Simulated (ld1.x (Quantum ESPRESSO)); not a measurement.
# Pseudopotential generation for indium: RRKJ, PBE, fully relativistic.

```
Element                 : In (Z = 49)
Generator               : ld1.x (Quantum ESPRESSO) 7.5
Type                    : norm-conserving RRKJ (Kleinman–Bylander form)
Functional              : PBE
Relativity              : fully relativistic
Frozen core             : [Ar] 3d10
Valence charge          : 21
Reference configuration : 4s2 4p6 4d10 5s2 5p1
Partial waves           : 4s (bound): rc 1.55 bohr; 4d (bound): rc 1.70 bohr; 4f channel at 0.3 Ry: rc 1.30 bohr; 4p (bound): rc 1.60 bohr
Local potential         : the p channel
Core correction         : none
```

Open shells are filled in proportion to 2j + 1 (rel_dist='average').

Occupied shells without a wave of their own: 5p, 5s. They enter only through the test configuration that unscreens the potential.

All-electron outer shells of the reference configuration (PBE, scalar-relativistic, ld1.x):

```tsv
shell	level (eV)	outermost node (bohr)	outermost maximum (bohr)
3p	-649.14	0.14	0.31
3d	-432.71	–	0.26
4s	-119.66	0.41	0.77
4p	-78.13	0.42	0.82
4d	-18.62	0.40	0.94
5s	-8.21	1.02	2.16
5p	-2.52	1.14	2.85
```

Results:

- Largest excitation error: -10401 meV (all-electron minus pseudo) for 4s2 4p6 4d10 5s0 5p0, out of 7 test configurations

A Bessel basis up to 400 Ry misses an occupied level by 3.61 Ry, so cutoffs and ghosts were not judged. The potential misses its own reference levels by up to 4.4 eV, so it is not fit for use.

Generation and tests took about 2.2 s on one core of a shared server CPU.
